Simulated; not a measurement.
Values are calculated unless marked as measured or tabulated.
Task: Coherent X-ray form factor from a spherical all-electron density. Code: a radial shooting solver on a logarithmic mesh with Libxc functionals. Model: scalar-relativistic Kohn-Sham, Slater X-alpha with alpha = 0.814, spin-polarised, spherical densities, point nucleus.

sin(theta)/lambda (1/angstrom)  f0 (electrons)
0.05                                    98.086
0.1                                     95.497
0.15                                    91.636
0.2                                     87.013
0.25                                    82.102
0.3                                     77.257
0.4                                     68.500
0.5                                     61.279
0.6                                     55.376
0.8                                     46.321
1                                       39.690
1.25                                    33.436
1.5                                     28.421
2                                       20.699

The species is in the configuration that NIST lists as its ground one. Which atom or ion scatters so?

Result: The mendelevium ion Md2+, [Rn] 5f13. Extrapolating in s^2 from the first two rows gives f0(0) = 98.9, near the electron count 99; among species with that count, the fall with angle is slower the higher Z, and the table is that of Z = 101; from so few rows the species is fixed only to a neighbour or two.

Run time: the calculation behind this took 0.4 s of wall time on one thread (processor not recorded).
